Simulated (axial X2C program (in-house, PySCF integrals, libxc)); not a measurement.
Worked dissociation energy of TsS: PBE0, with spin–orbit coupling

All values were computed with an in-house all-electron X2C program for linear molecules (integrals from PySCF). Two-component (2c) means X2C with spin–orbit coupling and atomic mean-field two-electron Coulomb and Gaunt terms. Basis: Ts dyall-cv3z [14s16p11d8f1g], S dyall-av3z [9s8p3d2f] (cores contracted in-house); Gaussian nuclei, density fitting, unrestricted open shells. Masses: Ts 294 u (mass number), S 31.972 u.

Molecular state: Ω = 3/2 (⟨Sz⟩ = 0.54, ⟨Lz⟩ = 0.96 at PBE0).

| Quantity | Value |
| --- | --- |
| E(Ts) (2M_J = 3) | -53409.501619 hartree |
| E(S) (2M_J = 2) | -399.018062 hartree |
| E(TsS) at Re | -53808.596337 hartree |
| ωe | 326.9 cm⁻¹ |
| ωexe | 1.27 cm⁻¹ |

Question: Work out De and D0.

Answer: De = -53409.501619 + (-399.018062) − (-53808.596337) = 0.07666 hartree = 2.086 eV. The zero-point energy is ωe/2 − ωexe/4 = 163 cm⁻¹ = 0.020 eV, so D0 = 2.066 eV.

Occupations by symmetry block were frozen at the best pattern of an incomplete PBE0 search. Dissociation energies refer to the lowest single-determinant-based atoms at the same level and basis. Density functionals use the spin component along the axis (collinear). A 2c atom that is not at its ground J level misses part of its spin–orbit lowering, and De is too large by that part (0.04 eV or less for light atoms). This holds for PBE0. Without a current term, density functionals place determinants with orbital angular momentum somewhat too high.

Each atomic determinant is the lowest at this level and need not be a pure J level. Totals compare only within one Hamiltonian and basis.

Run time: the run behind this (2 atoms in its input) took 29 s of wall time on one thread of Arm Neoverse N1. The host was shared with other jobs, which can slow a run.
